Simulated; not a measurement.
**Molecular dynamics of C2H6ClGeN**

Input:

```yaml
crystal:
  periodic: [false, false, false]
  atoms:
    - { symbol: "N", position_ang: [0.265144, 1.653264, 1.785789] }
    - { symbol: C, position_ang: [0.19344, 1.420856, 0.495133] }
    - { symbol: Ge, position_ang: [-0.829495, -0.08639, -0.293251] }
    - { symbol: C, position_ang: [0.44343, -1.255601, -1.259989] }
    - { symbol: Cl, position_ang: [1.673799, -1.93314, -0.118801] }
    - { symbol: H, position_ang: [-0.168621, 1.082119, 2.54832] }
    - { symbol: H, position_ang: [0.976769, 2.302735, 1.110791] }
    - { symbol: H, position_ang: [-1.533468, -0.903885, 0.827656] }
    - { symbol: H, position_ang: [-1.868982, 0.448407, -1.305894] }
    - { symbol: H, position_ang: [-0.068362, -2.100567, -1.740304] }
    - { symbol: H, position_ang: [0.981644, -0.684696, -2.02885] }
basis:
  gaussian: { orbitals: def2-SVP }
hamiltonian:
  xc: b3lyp
md:
  timestep: 0.5
  n_steps: 200
  ensemble: nve
  temperature: 100.0
  initial_velocities: maxwell_boltzmann
  seed: 8489
```

Launched with:

```bash
$ dft run input.yaml --threads 2 --pin off --max-ram 3072MiB --backend cpu --events-out ev --progress --plain --runs-dir out
```

It starts at the highest image of a converged band. Of that band: The profile has 2 maxima (images 2, 4) with wells between them (image 3): this band takes more than one step, which may be the mechanism or a detour left from its start path. Neighbouring images differ by up to 3.5 eV, so the band resolves the path poorly. A vibrational analysis at the climbing image gives one clearly imaginary mode, 2060i cm⁻¹: a first-order saddle point.

Output, in part (one step line in 4, the closing report, with atoms numbered from 0):

```
md step     0: t =     0.00 fs  T =   100.0 K  F+E_penalty+E_count = -72686.07643400 eV  E_kin = 0.116334 eV  conserved = -72685.96010000 eV  (27 SCF iters)
md step     4: t =     2.00 fs  T =    85.8 K  F+E_penalty+E_count = -72686.05965134 eV  E_kin = 0.099801 eV  conserved = -72685.95985018 eV  (27 SCF iters)
md step     8: t =     4.00 fs  T =    81.7 K  F+E_penalty+E_count = -72686.05483027 eV  E_kin = 0.095057 eV  conserved = -72685.95977280 eV  (29 SCF iters)
md step    12: t =     6.00 fs  T =   112.8 K  F+E_penalty+E_count = -72686.09078014 eV  E_kin = 0.131250 eV  conserved = -72685.95953019 eV  (34 SCF iters)
md step    16: t =     8.00 fs  T =   248.8 K  F+E_penalty+E_count = -72686.24788332 eV  E_kin = 0.289387 eV  conserved = -72685.95849672 eV  (33 SCF iters)
md step    20: t =    10.00 fs  T =   698.6 K  F+E_penalty+E_count = -72686.77141510 eV  E_kin = 0.812670 eV  conserved = -72685.95874526 eV  (32 SCF iters)
md step    24: t =    12.00 fs  T =  1413.6 K  F+E_penalty+E_count = -72687.60885456 eV  E_kin = 1.644487 eV  conserved = -72685.96436803 eV  (31 SCF iters)
md step    28: t =    14.00 fs  T =  1550.1 K  F+E_penalty+E_count = -72687.76917058 eV  E_kin = 1.803319 eV  conserved = -72685.96585171 eV  (31 SCF iters)
md step    32: t =    16.00 fs  T =   948.3 K  F+E_penalty+E_count = -72687.06402406 eV  E_kin = 1.103226 eV  conserved = -72685.96079792 eV  (32 SCF iters)
md step    36: t =    18.00 fs  T =   487.1 K  F+E_penalty+E_count = -72686.52486968 eV  E_kin = 0.566606 eV  conserved = -72685.95826365 eV  (32 SCF iters)
md step    40: t =    20.00 fs  T =   675.4 K  F+E_penalty+E_count = -72686.74605348 eV  E_kin = 0.785737 eV  conserved = -72685.96031611 eV  (32 SCF iters)
md step    44: t =    22.00 fs  T =   942.3 K  F+E_penalty+E_count = -72687.06603708 eV  E_kin = 1.096218 eV  conserved = -72685.96981886 eV  (32 SCF iters)
md step    48: t =    24.00 fs  T =   924.8 K  F+E_penalty+E_count = -72687.03830962 eV  E_kin = 1.075848 eV  conserved = -72685.96246124 eV  (32 SCF iters)
md step    52: t =    26.00 fs  T =  1137.8 K  F+E_penalty+E_count = -72687.28922028 eV  E_kin = 1.323662 eV  conserved = -72685.96555806 eV  (34 SCF iters)
md step    56: t =    28.00 fs  T =   676.4 K  F+E_penalty+E_count = -72686.74547390 eV  E_kin = 0.786883 eV  conserved = -72685.95859118 eV  (29 SCF iters)
md step    60: t =    30.00 fs  T =   878.8 K  F+E_penalty+E_count = -72686.98284846 eV  E_kin = 1.022311 eV  conserved = -72685.96053781 eV  (32 SCF iters)
md step    64: t =    32.00 fs  T =  1402.6 K  F+E_penalty+E_count = -72687.60426625 eV  E_kin = 1.631643 eV  conserved = -72685.97262310 eV  (32 SCF iters)
md step    68: t =    34.00 fs  T =   619.6 K  F+E_penalty+E_count = -72686.66735919 eV  E_kin = 0.720844 eV  conserved = -72685.94651501 eV  (32 SCF iters)
md step    72: t =    36.00 fs  T =  1189.1 K  F+E_penalty+E_count = -72687.35773168 eV  E_kin = 1.383290 eV  conserved = -72685.97444133 eV  (32 SCF iters)
md step    76: t =    38.00 fs  T =   623.9 K  F+E_penalty+E_count = -72686.68648322 eV  E_kin = 0.725797 eV  conserved = -72685.96068652 eV  (32 SCF iters)
md step    80: t =    40.00 fs  T =   254.4 K  F+E_penalty+E_count = -72686.25279729 eV  E_kin = 0.296009 eV  conserved = -72685.95678836 eV  (32 SCF iters)
md step    84: t =    42.00 fs  T =   755.6 K  F+E_penalty+E_count = -72686.84036018 eV  E_kin = 0.879058 eV  conserved = -72685.96130175 eV  (31 SCF iters)
md step    88: t =    44.00 fs  T =  1259.8 K  F+E_penalty+E_count = -72687.43920960 eV  E_kin = 1.465572 eV  conserved = -72685.97363789 eV  (31 SCF iters)
md step    92: t =    46.00 fs  T =   963.8 K  F+E_penalty+E_count = -72687.07449727 eV  E_kin = 1.121227 eV  conserved = -72685.95327051 eV  (32 SCF iters)
md step    96: t =    48.00 fs  T =  1523.2 K  F+E_penalty+E_count = -72687.74205385 eV  E_kin = 1.771973 eV  conserved = -72685.97008108 eV  (33 SCF iters)
md step   100: t =    50.00 fs  T =   875.1 K  F+E_penalty+E_count = -72686.97972323 eV  E_kin = 1.018078 eV  conserved = -72685.96164521 eV  (32 SCF iters)
md step   104: t =    52.00 fs  T =   348.1 K  F+E_penalty+E_count = -72686.36146854 eV  E_kin = 0.404982 eV  conserved = -72685.95648619 eV  (33 SCF iters)
md step   108: t =    54.00 fs  T =   733.2 K  F+E_penalty+E_count = -72686.81883543 eV  E_kin = 0.852949 eV  conserved = -72685.96588636 eV  (33 SCF iters)
md step   112: t =    56.00 fs  T =   618.4 K  F+E_penalty+E_count = -72686.67514084 eV  E_kin = 0.719355 eV  conserved = -72685.95578544 eV  (30 SCF iters)
md step   116: t =    58.00 fs  T =  1447.9 K  F+E_penalty+E_count = -72687.66120774 eV  E_kin = 1.684348 eV  conserved = -72685.97686023 eV  (32 SCF iters)
md step   120: t =    60.00 fs  T =  1298.7 K  F+E_penalty+E_count = -72687.47323559 eV  E_kin = 1.510869 eV  conserved = -72685.96236654 eV  (32 SCF iters)
md step   124: t =    62.00 fs  T =   825.9 K  F+E_penalty+E_count = -72686.92029077 eV  E_kin = 0.960818 eV  conserved = -72685.95947327 eV  (31 SCF iters)
md step   128: t =    64.00 fs  T =   801.3 K  F+E_penalty+E_count = -72686.89281119 eV  E_kin = 0.932166 eV  conserved = -72685.96064474 eV  (32 SCF iters)
md step   132: t =    66.00 fs  T =   837.0 K  F+E_penalty+E_count = -72686.94257143 eV  E_kin = 0.973737 eV  conserved = -72685.96883416 eV  (32 SCF iters)
md step   136: t =    68.00 fs  T =   685.9 K  F+E_penalty+E_count = -72686.75783985 eV  E_kin = 0.797936 eV  conserved = -72685.95990341 eV  (32 SCF iters)
md step   140: t =    70.00 fs  T =   952.2 K  F+E_penalty+E_count = -72687.07297038 eV  E_kin = 1.107740 eV  conserved = -72685.96522993 eV  (32 SCF iters)
md step   144: t =    72.00 fs  T =   626.4 K  F+E_penalty+E_count = -72686.68735914 eV  E_kin = 0.728700 eV  conserved = -72685.95865946 eV  (34 SCF iters)
md step   148: t =    74.00 fs  T =   882.5 K  F+E_penalty+E_count = -72686.98746021 eV  E_kin = 1.026693 eV  conserved = -72685.96076717 eV  (32 SCF iters)
md step   152: t =    76.00 fs  T =  1258.4 K  F+E_penalty+E_count = -72687.43130298 eV  E_kin = 1.463998 eV  conserved = -72685.96730481 eV  (32 SCF iters)
md step   156: t =    78.00 fs  T =  1228.6 K  F+E_penalty+E_count = -72687.39402951 eV  E_kin = 1.429234 eV  conserved = -72685.96479508 eV  (32 SCF iters)
md step   160: t =    80.00 fs  T =  1013.1 K  F+E_penalty+E_count = -72687.14094771 eV  E_kin = 1.178571 eV  conserved = -72685.96237634 eV  (32 SCF iters)
md step   164: t =    82.00 fs  T =   608.1 K  F+E_penalty+E_count = -72686.66761920 eV  E_kin = 0.707417 eV  conserved = -72685.96020202 eV  (32 SCF iters)
md step   168: t =    84.00 fs  T =   576.3 K  F+E_penalty+E_count = -72686.62884980 eV  E_kin = 0.670387 eV  conserved = -72685.95846296 eV  (28 SCF iters)
md step   172: t =    86.00 fs  T =  1062.7 K  F+E_penalty+E_count = -72687.20552800 eV  E_kin = 1.236283 eV  conserved = -72685.96924513 eV  (32 SCF iters)
md step   176: t =    88.00 fs  T =   956.7 K  F+E_penalty+E_count = -72687.06313790 eV  E_kin = 1.113021 eV  conserved = -72685.95011662 eV  (32 SCF iters)
md step   180: t =    90.00 fs  T =  1587.6 K  F+E_penalty+E_count = -72687.81980339 eV  E_kin = 1.846960 eV  conserved = -72685.97284334 eV  (32 SCF iters)
md step   184: t =    92.00 fs  T =   901.3 K  F+E_penalty+E_count = -72687.00838874 eV  E_kin = 1.048460 eV  conserved = -72685.95992848 eV  (32 SCF iters)
md step   188: t =    94.00 fs  T =   448.6 K  F+E_penalty+E_count = -72686.48005427 eV  E_kin = 0.521866 eV  conserved = -72685.95818823 eV  (33 SCF iters)
md step   192: t =    96.00 fs  T =   727.2 K  F+E_penalty+E_count = -72686.80596857 eV  E_kin = 0.845977 eV  conserved = -72685.95999109 eV  (33 SCF iters)
md step   196: t =    98.00 fs  T =   935.2 K  F+E_penalty+E_count = -72687.07081548 eV  E_kin = 1.087902 eV  conserved = -72685.98291387 eV  (32 SCF iters)
md step   200: t =   100.00 fs  T =   724.5 K  F+E_penalty+E_count = -72686.81407121 eV  E_kin = 0.842862 eV  conserved = -72685.97120872 eV  (29 SCF iters)
Total energy: -72686.81434725 eV, -2671.1911583692 hartree
Atom 0 at     0.059640     1.727496     1.711766 Å, force    -2.206265    -4.444550    -2.996663 eV/Å
Atom 1 at     0.312393     1.552554     0.440640 Å, force    -1.981017    -1.984291    -2.183269 eV/Å
Atom 2 at    -0.798730    -0.099830    -0.248475 Å, force     1.223486     0.698062    -0.290261 eV/Å
Atom 3 at     0.465804    -1.212063    -1.356976 Å, force     0.155883    -0.009050     1.243809 eV/Å
Atom 4 at     1.641374    -2.004671    -0.151769 Å, force    -0.293825     0.235360    -0.313344 eV/Å
Atom 5 at     0.038955     1.081070     2.446597 Å, force    -1.052605    -1.793075     1.577155 eV/Å
Atom 6 at     0.534251     2.459990     1.868502 Å, force     4.374509     7.667840     3.325858 eV/Å
Atom 7 at    -1.374245    -0.964718     0.883359 Å, force    -0.209511    -0.229318     0.141463 eV/Å
Atom 8 at    -1.927280     0.532307    -1.128035 Å, force     0.157307    -0.180840     0.129555 eV/Å
Atom 9 at     0.055688    -2.041500    -1.926739 Å, force    -0.254124    -0.094599    -0.285954 eV/Å
Atom 10 at     1.086865    -0.558541    -1.965170 Å, force     0.086164     0.134461    -0.348348 eV/Å
Dipole moment:    -0.197977     0.131410     0.400580 e Å
```

All steps were run. The conserved energy stayed within 2.1 meV per atom of its start (net change -1 meV per atom), so there is no drift, though single steps change it by up to 26 meV in the whole system, a sign of fast motions only just resolved. The kinetic energy rose, since the run started high on the potential surface and went downhill. A run of 0.1 ps of so small a system gives no equilibrium averages. The orbitals stay closed-shell, which can raise the energy where a bond breaks towards radicals; this wasn't checked here.

Between its relaxed ends the band would form N1–H7 and break C2–H7. These pairs go: N1–H7 1.18 → 0.89 Å, C2–H7 1.33 → 1.71 Å. In the last frame they stand as after the step (other bonds may differ from the relaxed reactants and products). These pairs come and go: their bonding changes 5 times, last at 96 of 100 fs, so the outcome isn't settled. It ends as one piece, C2H6ClGeN. Pairs count as bonded within 1.25 times the sum of covalent radii (0.12 Å more for H–H).

Last frame:

```xyz
11
Properties=species:S:1:pos:R:3
N 0.060 1.728 1.712
C 0.312 1.553 0.441
Ge -0.799 -0.100 -0.248
C 0.466 -1.212 -1.357
Cl 1.641 -2.005 -0.152
H 0.039 1.081 2.447
H 0.534 2.460 1.869
H -1.374 -0.965 0.883
H -1.927 0.532 -1.128
H 0.056 -2.042 -1.927
H 1.087 -0.558 -1.965
```

Time of the run: 5.9 min on 2 threads of AMD EPYC 9R45 96-Core Processor (Zen 5), with other jobs on the host, peak memory 0.34 GiB.
